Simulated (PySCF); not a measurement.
Isomers of C10H10O2, from PBE0-D3(BJ)/def2-SVP geometry optimisation, gas phase in PySCF. One conformer each, no zero-point energy, no frequencies.

Question: Which isomer lies lowest at this level?
A. `[O:1]=[C:2]([OH:3])[c:4]1[cH:5][cH:6][c:7]([CH:8]2[CH2:9][CH2:10]2)[cH:11][cH:12]1` with O1–C2–O3–H 0°, O1–C2–C4–C5 -178°, C6–C7–C8–C9 -144°: A = 3066, B = 450.2, C = 405.0 MHz, dipole 2.49 D
B. `[CH2:1]=[CH:2][c:3]1[cH:4][cH:5][c:6]([O:7][C:8]([CH3:9])=[O:10])[cH:11][cH:12]1` with C1–C2–C3–C4 -179°, C5–C6–O7–C8 9°, C6–O7–C8–C9 179° (4-acetoxystyrene): A = 3502, B = 425.1, C = 380.4 MHz, dipole 1.80 D
C. `[CH3:1][O:2][C:3](=[O:4])/[CH:5]=[CH:6]/[c:7]1[cH:8][cH:9][cH:10][cH:11][cH:12]1` with C1–O2–C3–O4 0°, O2–C3–C5–C6 178°, C5–C6–C7–C8 0°: A = 3517, B = 355.2, C = 323.3 MHz, dipole 1.89 D

Answer: A. That is `O=C(O)C1=CC=C(C2CC2)C=C1`, 7.4 kcal/mol below the next.

```
               SMILES                                                                       mapped SMILES      E (Eh)  relative (kcal/mol)  relative (kJ/mol)  dipole (D)
O=C(O)c1ccc(C2CC2)cc1  [O:1]=[C:2]([OH:3])[c:4]1[cH:5][cH:6][c:7]([CH:8]2[CH2:9][CH2:10]2)[cH:11][cH:12]1  -536.55409                  0.0                0.0        2.49
 COC(=O)/C=C/c1ccccc1    [CH3:1][O:2][C:3](=[O:4])/[CH:5]=[CH:6]/[c:7]1[cH:8][cH:9][cH:10][cH:11][cH:12]1  -536.54235                  7.4               30.8        1.89
 C=Cc1ccc(OC(C)=O)cc1    [CH2:1]=[CH:2][c:3]1[cH:4][cH:5][c:6]([O:7][C:8]([CH3:9])=[O:10])[cH:11][cH:12]1  -536.53835                  9.9               41.3        1.80
```

As drawn, the lowest has a three-membered ring and an O–H bond, which the highest lacks; the highest has a C=C bond outside aromatic rings, which the lowest lacks.

Timing: 3 timed runs behind this (PBE0-D3(BJ)/def2-SVP geometry optimisation; inputs of 22 atoms) took 3.3 to 12 min of wall time each, on 1 to 2 threads of Intel Xeon Platinum 8488C (where recorded). Some hosts were shared with other jobs, which can slow a run.
